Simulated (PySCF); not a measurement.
# A survey of ³³S NMR shifts

Equivalent nuclei averaged, no solvent model, one computed conformer, non-relativistic Hamiltonian. GFN2-xTB geometry; shieldings: GIAO PBE0/pcSseg-1; PySCF 2.14.

Shieldings were converted by a linear fit to measured shifts: ³³S (scatter 33.3 ppm rms vs sulfate, solution or neat liquid). A few per cent of atoms miss by over 2 rms, more outside the fitted compound classes.

(1) Give the ³³S shifts of `CC(=S)CCC[SiH2]O`, `CCC#CC(=S)C#N`, `CC[C@@H]1CS[C@@H]1O[SiH3]`.

(2) Order these by ³³S shift, lowest first.
A. CC(F)(F)[Si@@H](S)C1CC1
B. CCSCCC(=O)[SiH3]
C. C[C@]([SiH3])(CF)C(=S)CF
D. CCC#CC(=S)C#N
E. CS/C=C(\C)C[SiH2]P
F. C=C(C(F)F)S(C)(=O)=O

## Answers

(1) 
```csv
compound,environment,δ (ppm)
CC(=S)CCC[SiH2]O,thione sulfur,599
CCC#CC(=S)C#N,thione sulfur,1075
CC[C@@H]1CS[C@@H]1O[SiH3],sulfide sulfur,-278
```

(2) A (-559 ppm, sulfur bonded to Si, H), E (-327 ppm, sulfide sulfur), B (-270 ppm, sulfide sulfur), F (-41 ppm, sulfone sulfur), C (594 ppm, thione sulfur), D (1075 ppm, thione sulfur).

Run times: 9 timed runs behind this (PBE0/pcSseg-1 NMR shielding; inputs of 13 to 21 atoms) took 17 s to 3.1 min of wall time each (median 51 s), on one thread of various Arm Neoverse and Intel Xeon processors (where recorded). Some hosts were shared with other jobs.
